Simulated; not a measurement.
Isolated molecules relaxed with PBE0-D4/def2-TZVP; ΔE leaves out vibrations. CBS: MP2 limit from def2 TZ/QZ plus the TZ coupled-cluster correction, frozen cores. This one scheme is used for every species, atoms too. DFT in def2-TZVPP. No spin–orbit coupling; open shells (•) take unrestricted orbitals. Spin–orbit coupling would lower the free atoms: a little for C, F, Si.

Consider the atomization: `FC1=C[SiH2]N1` → 2 C• + F• + 4 H• + N• + Si•.

| level | ΔE (kcal/mol) |
| --- | --- |
| PBE-D4 | 859.6 |
| r2SCANh-D4 | 826.9 |
| r2SCAN0-D4 | 816.3 |
| MP2/def2-TZVPP | 825.5 |
| SCS-MP2/def2-TZVPP | 818.1 |
| CCSD/def2-TZVPP | 786.7 |
| HF/CBS(def2) | 575.7 |
| MP2/CBS(def2) | 851.4 |

Q: What does CCSD(T)/CBS give? (An estimate is asked.)

A: Computed: +829.2 kcal/mol. The listed levels differ from it by 30.4, -2.3, -12.9, -3.7, -11.1, -42.5, -253.5, 22.2 kcal/mol.

Q: What do rigid-rotor, harmonic-oscillator terms from PBE0-D4/def2-TZVP frequencies (298.15 K, 1 bar) make of the CCSD(T)/CBS value? (An estimate is asked.)

A: The calculation gave: ΔZPE = -36.2 kcal/mol, ΔH = +802.6 kcal/mol, ΔS = 957 J/(mol·K), ΔG = +734.4 kcal/mol. Open shells count their whole term as degenerate.

Largest T1 diagnostic among the species: 0.013.

The D4 term adds +7.1 kcal/mol with B3LYP and +3.7 kcal/mol with PBE0; it sums over pairs of atoms, weighted by their polarisabilities, and B3LYP, whose exchange is more repulsive, gets the larger term. From r2SCAN to r2SCAN0 (25 % exact exchange), in def2-TZVPP and without D4, ΔE moves by −18.2 kcal/mol: exact exchange takes away binding that semilocal exchange gives to molecules.

B3LYP here is the variant with VWN-RPA as its local correlation; programs differ in this.

For atomizations the MP2-based limit and the directly extrapolated one differ by several kJ/mol either way, and by 10 to 25 for some Ge, Se and Sn compounds, so smaller differences from it don't rank the levels.

Wall times of runs on species here (9 atoms): PBE-D4/def2-TZVPP single point, 3.6 s; PBE0-D4/def2-TZVPP single point, 3.7 s; r2SCAN0-D4/def2-TZVPP single point, 6.5 s; PBE0-D4/def2-TZVP relaxation, 37 s; CCSD(T)/def2-TZVPP single point, 2.3 min; PBE0-D4/def2-TZVP vibrational analysis, 3 min. They ran on 2 threads of Arm Neoverse V1. The hosts were shared with other jobs. The program was a development build.
